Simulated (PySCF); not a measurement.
The aim was a calculation of H4Ge, charge -1, doublet, at the geometry of the source list (a state made from the parent by changing its charge; the spin is typed, not shown lowest) (in this run its highest filled SCF level lies above zero, so its values depend strongly on the basis, on diffuse functions most of all) with HF/def2-SVP, TDA in PySCF.

PySCF was given this input:
```python
from pyscf import gto, scf, tdscf

mol = gto.Mole()
mol.atom = '''
    Ge   -0.000100    0.000500    0.003800
    H    -0.617300   -0.844500   -1.047400
    H     0.543700   -0.864300    1.078700
    H    -1.023700    0.914700    0.565000
    H     1.097400    0.793700   -0.600100
'''
mol.basis = 'def2-svp'
mol.charge = -1
mol.spin = 1
mol.verbose = 4
mol.build()

mf = scf.UHF(mol)
mf.kernel()
td = mf.TDDFT_TDA()
td.nstates = 5
td.kernel()
td.analyze()
```

What the program printed (banner, timings and long lists left out):

```
diis_damp = 0
SCF conv_tol = 1e-09
SCF conv_tol_grad = None
SCF max_cycles = 50
direct_scf = True
direct_scf_tol = 1e-13
number electrons alpha = 19  beta = 18
Set gradient conv threshold to 3.16228e-05
init E= -2076.56287896843

cycle= 1 E= -2077.23197547687  delta_E= -0.669  |g|= 0.127  |ddm|= 5.86
cycle= 2 E= -2077.24442651635  delta_E= -0.0125  |g|= 0.0393  |ddm|= 0.376
cycle= 3 E= -2077.24558468389  delta_E= -0.00116  |g|= 0.0173  |ddm|= 0.119
cycle= 4 E= -2077.24582384379  delta_E= -0.000239  |g|= 0.00538  |ddm|= 0.0752
cycle= 5 E= -2077.24587257067  delta_E= -4.87e-05  |g|= 0.00252  |ddm|= 0.0508
cycle= 6 E= -2077.24589695118  delta_E= -2.44e-05  |g|= 0.00117  |ddm|= 0.064
cycle= 7 E= -2077.24590925537  delta_E= -1.23e-05  |g|= 0.000938  |ddm|= 0.0553
cycle= 8 E= -2077.24592129761  delta_E= -1.2e-05  |g|= 0.000906  |ddm|= 0.0607
cycle= 9 E= -2077.24592904761  delta_E= -7.75e-06  |g|= 0.0009  |ddm|= 0.0398
cycle= 10 E= -2077.24595556338  delta_E= -2.65e-05  |g|= 0.000895  |ddm|= 0.137
cycle= 11 E= -2077.24595546496  delta_E= 9.84e-08  |g|= 0.000895  |ddm|= 0.000512
cycle= 12 E= -2077.24595371131  delta_E= 1.75e-06  |g|= 0.000894  |ddm|= 0.00917
cycle= 13 E= -2077.24591808902  delta_E= 3.56e-05  |g|= 0.000862  |ddm|= 0.195
cycle= 14 E= -2077.24585306314  delta_E= 6.5e-05  |g|= 0.000721  |ddm|= 0.45
cycle= 15 E= -2077.24580395341  delta_E= 4.91e-05  |g|= 0.00069  |ddm|= 0.468
cycle= 16 E= -2077.24579862868  delta_E= 5.32e-06  |g|= 0.000522  |ddm|= 0.083
cycle= 17 E= -2077.24577350215  delta_E= 2.51e-05  |g|= 0.000678  |ddm|= 0.597
cycle= 18 E= -2077.24577279992  delta_E= 7.02e-07  |g|= 0.000661  |ddm|= 0.226
cycle= 19 E= -2077.2457729433  delta_E= -1.43e-07  |g|= 0.000567  |ddm|= 0.0574
cycle= 20 E= -2077.2457726552  delta_E= 2.88e-07  |g|= 0.000377  |ddm|= 0.019
cycle= 21 E= -2077.24577281858  delta_E= -1.63e-07  |g|= 0.000141  |ddm|= 0.0583
cycle= 22 E= -2077.24577371065  delta_E= -8.92e-07  |g|= 8.28e-05  |ddm|= 0.0499
cycle= 23 E= -2077.24577400891  delta_E= -2.98e-07  |g|= 4.79e-05  |ddm|= 0.0257
cycle= 24 E= -2077.2457740797  delta_E= -7.08e-08  |g|= 3.91e-05  |ddm|= 0.0221
cycle= 25 E= -2077.24577409579  delta_E= -1.61e-08  |g|= 8.52e-06  |ddm|= 0.00738
cycle= 26 E= -2077.245774097  delta_E= -1.21e-09  |g|= 2.91e-06  |ddm|= 0.00257
cycle= 27 E= -2077.24577409722  delta_E= -2.2e-10  |g|= 1.54e-06  |ddm|= 0.000872
Extra cycle  E= -2077.24577409723  delta_E= -1.05e-11  |g|= 1.32e-06  |ddm|= 4.21e-05
converged SCF energy = -2077.24577409723  <S^2> = 0.75984761  2S+1 = 2.0098235
Traceback (most recent call last):
  File "input.py", line 19, in <module>
  File "site-packages/pyscf/scf/hf.py", line 1813, in __getattr__
AttributeError: 'UHF' object has no attribute 'TDDFT_TDA'
```

Question: What went wrong, and how is it mended?

Answer: The class name is misspelt. The run stops with an error: `AttributeError: 'UHF' object has no attribute 'TDDFT_TDA'`. Mend: TDA.
```diff
 mf.kernel()
-td = mf.TDDFT_TDA()
+td = mf.TDA()
 td.nstates = 5
```
The mended run converges to -2077.24577 Eh.
